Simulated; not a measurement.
Born–Oppenheimer molecular dynamics of CH₁₀ClNOSi (15 atoms, charge 0, multiplicity 1). It starts from a rough guess of a transition structure, not a stationary point.

These are results of UKS PBE0/STO-3G, not measurements.

```yaml
ensemble: NVE (velocity Verlet)
time_step: 0.5 fs
steps_asked: 150
starting_velocities_drawn_for: 300 K
seed: 25390
```

First frame:

```xyz
15
Properties=species:S:1:pos:R:3
Si -0.654 -1.283 0.569
Cl 1.371 -0.492 1.782
H -0.516 -2.623 0.002
H -1.086 -1.561 1.961
C -1.897 0.029 -0.003
H 0.931 0.460 -0.924
O 0.462 -0.717 -1.077
H 1.656 0.880 0.726
N 1.544 1.542 -0.425
H -2.051 -0.026 -1.074
H -2.853 -0.123 0.486
H -1.561 1.035 0.230
H 1.233 -1.268 -1.201
H 2.452 1.791 -0.780
H 0.969 2.354 -0.272
```

Task: How far do the bonds stretch over the last three quarters of this one trajectory? (Pairs bonded in most of those frames.)

Result: 
| bond | mean (Å) | spread (Å) | shortest | longest |
| --- | --- | --- | --- | --- |
| Si1–Cl2 | 2.269 | 0.121 | 2.12 | 2.44 |
| Si1–H3 | 1.455 | 0.017 | 1.43 | 1.48 |
| Si1–H4 | 1.459 | 0.061 | 1.37 | 1.55 |
| Si1–C5 | 1.884 | 0.027 | 1.85 | 1.94 |
| Si1–O7 | 1.969 | 0.121 | 1.80 | 2.13 |
| C5–H10 | 1.097 | 0.021 | 1.06 | 1.14 |
| C5–H11 | 1.095 | 0.012 | 1.08 | 1.11 |
| C5–H12 | 1.098 | 0.033 | 1.04 | 1.15 |
| H6–O7 | 1.135 | 0.119 | 0.95 | 1.35 |
| O7–H13 | 1.021 | 0.054 | 0.93 | 1.11 |
| H8–N9 | 1.088 | 0.076 | 0.96 | 1.20 |
| N9–H14 | 1.055 | 0.062 | 0.95 | 1.15 |
| N9–H15 | 1.052 | 0.050 | 0.97 | 1.13 |

Mean temperature of the second half: 589 K. The conserved energy stayed within 1.4 meV per atom of its start (net change -0.084 meV per atom), so the integration is sound. The system heated up, since it started high on the potential surface and ran downhill. A run of 0.075 ps of so small a system gives no equilibrium averages. The orbitals stay closed-shell, which can raise the energy where a bond breaks towards radicals; this wasn't checked here. Limits of this set-up: minimal basis.

Time of the run: 13 min on 1 thread of Arm Neoverse V1, on a shared host, peak memory 0.17 GiB.
